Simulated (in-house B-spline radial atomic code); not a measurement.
Hs+: [Ar] (3d3/2)3 (3d5/2)6 4s2 4p6 4d10 4f14 5s2 5p6 5d10 5f14 6s2 6p6 6d6 7s2 (with a hole in an inner shell)

Level of theory: Dirac-Kohn-Sham LDA VWN5, spherical fractional occupations, Fermi nucleus of rms radius 5.96664 fm; calculated with a B-spline radial code for spherical atoms.

Screening seen three ways: the hydrogenic charge with the same mean radius, Z_r = [3n² - l(l+1)]/(2<r>), the one with the same energy, Z_e = n√(-2ε), and Slater's rules. Values are occupation-weighted means over j. An effective charge above Z reflects the relativistic contraction of the inner shells.

| shell | electrons | ε (eV) | <r> (bohr) | Z_r | Z_e | Slater |
| --- | --- | --- | --- | --- | --- | --- |
| 1s | 2 | -173530 | 0.01053 | 142.47 | 112.93 | 107.70 |
| 2s | 2 | -34771 | 0.0432 | 138.88 | 101.11 | 103.85 |
| 2p | 6 | -27950 | 0.04231 | 118.18 | 90.65 | 103.85 |
| 3s | 2 | -9287.1 | 0.1137 | 118.78 | 78.38 | 96.75 |
| 3p | 6 | -7417.1 | 0.1203 | 103.91 | 70.05 | 96.75 |
| 3d | 9 | -5748.1 | 0.1131 | 92.82 | 61.66 | 87.20 |
| 4s | 2 | -2616 | 0.2434 | 98.59 | 55.46 | 81.10 |
| 4p | 6 | -1995.4 | 0.2666 | 86.28 | 48.44 | 81.10 |
| 4d | 10 | -1390.5 | 0.2783 | 75.45 | 40.44 | 69.85 |
| 4f | 14 | -880.28 | 0.2644 | 68.07 | 32.17 | 58.45 |
| 5s | 2 | -661.68 | 0.4837 | 77.53 | 34.87 | 51.35 |
| 5p | 6 | -452.16 | 0.5482 | 66.58 | 28.82 | 51.35 |
| 5d | 10 | -239.23 | 0.6283 | 54.91 | 20.97 | 37.85 |
| 6s | 2 | -119.18 | 1.012 | 53.35 | 17.76 | 19.35 |
| 6p | 6 | -64.528 | 1.249 | 42.44 | 13.07 | 19.35 |
| 5f | 14 | -61.163 | 0.7753 | 40.63 | 10.60 | 26.45 |
| 7s | 2 | -16.393 | 2.55 | 28.82 | 7.68 | 4.75 |
| 6d | 6 | -15.686 | 1.879 | 27.14 | 6.44 | 7.25 |

The least bound orbital is 6d5/2 at -14.72 eV, while the most diffuse is 7s1/2 (<r> = 2.55 bohr against 1.932 bohr): energy order and size order differ. The part-filled 3d shell lies below the filled 7s shell in orbital energy.

For the 1s electron the small component carries 18.7 % of the norm, the zero-frequency Breit interaction raises the level by 915.2 eV, self-energy by 702 eV, and vacuum polarisation lowers it by 229.4 eV.

Cost: the run behind this took 1.3 s of wall time on one thread (processor not recorded).
